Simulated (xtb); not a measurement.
C$_{4}$H$_{10}$As (SMILES CC(C)(C)[AsH]), doublet, at a GFN2-xTB geometry; GFN2-xTB run with xtb.

The xtb input:
```
$ xtb mol.xyz --gfn 2 --uhf 1 --json

# file mol.xyz
15

C     -0.65911619     1.09436403     1.46604525
C     -0.60916152    -0.09829402     0.51516380
C     -0.38792113    -1.37923427     1.31475682
C     -1.92537686    -0.19577019    -0.25048770
As     0.88882619     0.14725814    -0.81441919
H     -1.47490778     0.98134445     2.18134341
H     -0.81725212     2.02143534     0.91361389
H      0.27335126     1.18144945     2.02371469
H     -0.34948175    -2.24514678     0.65266427
H     -1.19935885    -1.53196591     2.02762614
H      0.54863950    -1.32948309     1.87014285
H     -1.90795456    -1.04277883    -0.93747161
H     -2.10028033     0.71144447    -0.83018107
H     -2.76390177    -0.32954047     0.43357062
H      1.94933619     0.19732951     0.26794118
```

What the program printed (banner, timings and long lists left out):

```
   ID    Z sym.   atoms
    1    6 C      1-4
    2   33 As     5
    3    1 H      6-15

           -------------------------------------------------
          |                Calculation Setup                |
           -------------------------------------------------

           -------------------------------------------------
          |                 G F N 2 - x T B                 |
           -------------------------------------------------

          ...................................................
          :                      SETUP                      :
          :.................................................:
          :  # basis functions                  36          :
          :  # atomic orbitals                  35          :
          :  # shells                           21          :
          :  # electrons                        31          :
          :  max. iterations                   250          :
          :  Hamiltonian                  GFN2-xTB          :
          :  restarted?                      false          :
          :  GBSA solvation                  false          :
          :  PC potential                    false          :
          :  electronic temp.          300.0000000     K    :
          :  accuracy                    1.0000000          :
          :  -> integral cutoff          0.2500000E+02      :
          :  -> integral neglect         0.1000000E-07      :
          :  -> SCF convergence          0.1000000E-05 Eh   :
          :  -> wf. convergence          0.1000000E-03 e    :
          :  Broyden damping             0.4000000          :
          :  net charge                          0          :
          :  unpaired electrons                  1          :
          ...................................................

 iter      E             dE          RMSdq      gap      omega  full diag
   1    -16.1366975 -0.161367E+02  0.393E+00    4.20       0.0  T
   2    -16.1752404 -0.385429E-01  0.344E+00    3.89       1.0  T
   3    -16.1831391 -0.789872E-02  0.203E+00    4.02       1.0  T
   4    -16.1834456 -0.306519E-03  0.639E-01    4.12       1.0  T
   5    -16.1840927 -0.647094E-03  0.304E-01    4.14       1.0  T
   6    -16.1840216  0.711320E-04  0.281E-01    4.11       1.0  T
   7    -16.1840635 -0.419943E-04  0.111E-01    4.14       1.0  T
   8    -16.1841116 -0.480425E-04  0.936E-03    4.13       2.8  T
   9    -16.1841117 -0.115161E-06  0.286E-03    4.12       9.0  T
  10    -16.1841117  0.174598E-08  0.179E-03    4.12      14.4  T
  11    -16.1841117 -0.123544E-07  0.410E-04    4.12      63.0  T
  12    -16.1841117 -0.643013E-09  0.699E-05    4.12     369.6  T

   *** convergence criteria satisfied after 12 iterations ***

         :::::::::::::::::::::::::::::::::::::::::::::::::::::
         ::                     SUMMARY                     ::
         :::::::::::::::::::::::::::::::::::::::::::::::::::::
         :: total energy             -15.982295821010 Eh    ::
         :: gradient norm              0.000039151415 Eh/a0 ::
         :: HOMO-LUMO gap              4.124395091184 eV    ::
         ::.................................................::
         :: SCC energy               -16.184091213284 Eh    ::
         :: -> isotropic ES            0.001119345721 Eh    ::
         :: -> anisotropic ES          0.003419507686 Eh    ::
         :: -> anisotropic XC          0.007895553656 Eh    ::
         :: -> dispersion             -0.010164373716 Eh    ::
         :: repulsion energy           0.201795392275 Eh    ::
         :: add. restraining           0.000000000000 Eh    ::
         :: total charge              -0.000000000000 e     ::
         :::::::::::::::::::::::::::::::::::::::::::::::::::::

           -------------------------------------------------
          |                Property Printout                |
           -------------------------------------------------

    * Orbital Energies and Occupations

[...]
        24                          0.1264089               3.4398
        25                          0.1442831               3.9261
        26                          0.2039267               5.5491
        27                          0.2293398               6.2407
       ...                                ...                  ...
        35                          0.8033155              21.8593
      -------------------------------------------------------------
                  HL-Gap            0.1515687 Eh            4.1244 eV
             Fermi-level           -0.2871444 Eh           -7.8136 eV

     #   Z          covCN         q      C6AA      α(0)
     1   6 C        3.808    -0.099    22.381     6.734
     2   6 C        3.838    -0.019    20.886     6.502
     3   6 C        3.808    -0.099    22.381     6.734
     4   6 C        3.820    -0.102    22.427     6.740
     5  33 As       2.048     0.097   228.886    28.369
     6   1 H        0.924     0.028     2.612     2.528
     7   1 H        0.924     0.029     2.603     2.523
     8   1 H        0.925     0.032     2.560     2.502
     9   1 H        0.924     0.029     2.603     2.523
    10   1 H        0.924     0.028     2.612     2.528
    11   1 H        0.925     0.032     2.560     2.502
    12   1 H        0.924     0.031     2.574     2.509
    13   1 H        0.924     0.031     2.574     2.509
    14   1 H        0.924     0.028     2.613     2.528
    15   1 H        0.970    -0.045     3.970     3.114

 Mol. C6AA /au·bohr⁶  :       2508.479334
 Mol. C8AA /au·bohr⁸  :      83523.643022
 Mol. α(0) /au        :         80.844202

Wiberg/Mayer (AO) data.
largest (>0.10) Wiberg bond orders for each atom

 ---------------------------------------------------------------------------
     #   Z sym  total        # sym  WBO       # sym  WBO       # sym  WBO
 ---------------------------------------------------------------------------
     1   6 C    3.997 --     2 C    1.007     8 H    0.981     7 H    0.981
                             6 H    0.979
     2   6 C    3.981 --     4 C    1.013     1 C    1.007     3 C    1.007
                             5 As   0.951
     3   6 C    3.997 --     2 C    1.007    11 H    0.981     9 H    0.981
                            10 H    0.979
     4   6 C    3.997 --     2 C    1.013    14 H    0.982    12 H    0.980
                            13 H    0.980
     5  33 As   2.079 --    15 H    0.986     2 C    0.951
     6   1 H    0.999 --     1 C    0.979
     7   1 H    0.999 --     1 C    0.981
     8   1 H    0.999 --     1 C    0.981
     9   1 H    0.999 --     3 C    0.981
    10   1 H    0.999 --     3 C    0.979
    11   1 H    0.999 --     3 C    0.981
    12   1 H    0.999 --     4 C    0.980
    13   1 H    0.999 --     4 C    0.980
    14   1 H    0.999 --     4 C    0.982
    15   1 H    0.998 --     5 As   0.986
 ---------------------------------------------------------------------------

Topologies differ in total number of bonds
Writing topology from bond orders to xtbtopo.mol

molecular dipole:
                 x           y           z       tot (Debye)
 q only:        0.046       0.017      -0.198
   full:       -0.307      -0.057       0.378       1.247
molecular quadrupole (traceless):
                xx          xy          yy          xz          yz          zz
 q only:       -0.578      -0.064       0.159      -0.280      -0.046       0.419
  q+dip:       -0.420      -0.237       0.877       1.476       0.246      -0.457
   full:       -0.140      -0.207       1.116       1.072       0.248      -0.976

           -------------------------------------------------
          | TOTAL ENERGY              -15.982295821010 Eh   |
          | GRADIENT NORM               0.000039151415 Eh/α |
          | HOMO-LUMO GAP               4.124395091184 eV   |
           -------------------------------------------------

normal termination of xtb
```
